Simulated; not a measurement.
Bk6+, 91 electrons, occupied as [Rn] 5f5.

All-electron calculation, Dirac Kohn-Sham, PBE, spin-unpolarised, spherical densities, finite nucleus; open shells are shared between the two j in proportion to 2j + 1; Fermi nuclear charge, rms radius 5.82 fm (estimated from 0.836 A^(1/3) + 0.57 fm). Program: a radial shooting solver on a logarithmic mesh with Libxc functionals.

Energy parts (eV):
part                       energy
total                  -875970.63
kinetic                1104606.12
electron-nucleus      -2282807.35
Hartree                 316528.65
exchange-correlation    -14298.05

Orbitals (lengths in bohr, moments of r in powers of bohr):
\begin{tabular}{lrrrrr}
orbital & occ. & eigenvalue (eV) & <r> & <r^4> & small-component weight \\ \hline
1s1/2 & 2 & -131783.7 & 0.01261 & 1.474e-07 & 1.44e-01 \\
2s1/2 & 2 & -25190.22 & 0.05203 & 0.00001943 & 3.44e-02 \\
2p1/2 & 2 & -24370.32 & 0.04177 & 0.00001089 & 3.46e-02 \\
2p3/2 & 4 & -19374.55 & 0.05270 & 0.00002260 & 2.86e-02 \\
3s1/2 & 2 & -6530.271 & 0.1358 & 0.0006894 & 1.19e-02 \\
3p1/2 & 2 & -6148.764 & 0.1271 & 0.0005773 & 1.19e-02 \\
3p3/2 & 4 & -4981.753 & 0.1467 & 0.0009810 & 1.01e-02 \\
3d3/2 & 4 & -4376.535 & 0.1260 & 0.0006120 & 9.99e-03 \\
3d5/2 & 6 & -4147.226 & 0.1317 & 0.0007098 & 9.56e-03 \\
4s1/2 & 2 & -1777.500 & 0.2936 & 0.01361 & 4.41e-03 \\
4p1/2 & 2 & -1601.242 & 0.2909 & 0.01364 & 4.31e-03 \\
4p3/2 & 4 & -1288.780 & 0.3287 & 0.02189 & 3.63e-03 \\
4d3/2 & 4 & -1008.544 & 0.3233 & 0.02224 & 3.41e-03 \\
4d5/2 & 6 & -952.1705 & 0.3343 & 0.02525 & 3.25e-03 \\
4f5/2 & 6 & -583.2261 & 0.3188 & 0.02452 & 2.91e-03 \\
4f7/2 & 8 & -567.8772 & 0.3241 & 0.02604 & 2.84e-03 \\
5s1/2 & 2 & -468.7317 & 0.6007 & 0.2271 & 1.50e-03 \\
5p1/2 & 2 & -397.1175 & 0.6201 & 0.2642 & 1.40e-03 \\
5p3/2 & 4 & -317.8725 & 0.6982 & 0.4239 & 1.16e-03 \\
5d3/2 & 4 & -212.0508 & 0.7645 & 0.6504 & 9.55e-04 \\
5d5/2 & 6 & -200.0206 & 0.7904 & 0.7432 & 9.02e-04 \\
5f5/2 & 2.14286 & -83.3786 & 1.032 & 2.658 & 5.36e-04 \\
5f7/2 & 2.85714 & -81.4685 & 1.051 & 2.861 & 5.18e-04 \\
6s1/2 & 2 & -129.7232 & 1.261 & 4.342 & 4.13e-04 \\
6p1/2 & 2 & -106.5041 & 1.365 & 6.086 & 3.53e-04 \\
6p3/2 & 4 & -90.4998 & 1.543 & 9.849 & 2.81e-04 \\
6d3/2 & 0 & -60.9472 & 1.890 & 22.84 & 1.89e-04 \\
6d5/2 & 0 & -59.0659 & 1.947 & 25.62 & 1.80e-04 \\
7s1/2 & 0 & -53.4945 & 2.520 & 66.11 & 1.26e-04 \\
\end{tabular}

The highest occupied level is 5f7/2 at -81.468 eV. The electron density at the nucleus is 9.454e+06 e/bohr^3. For comparison, the ionisation energy in NIST's Atomic Spectra Database is 90 eV (theoretical). In exact Kohn-Sham theory the highest level is minus the ionisation energy, but local and semilocal functionals leave it too shallow, through self-interaction and a potential that decays too fast; potentials with the right tail come closer. The density falls to 0.001 e/bohr^3 at r = 3.03 bohr. Summed over all electrons, <r^2> = 39.61 bohr^2, which gives a Langevin (diamagnetic) susceptibility term of -31.4 x 10^-6 cm^3/mol.

Beside tabulated values, note that spin-unpolarised runs miss the spin-polarisation part of the exchange energy of open shells.

Time and hardware: the calculation behind this took 0.18 s (wall time) on one thread (processor not recorded).
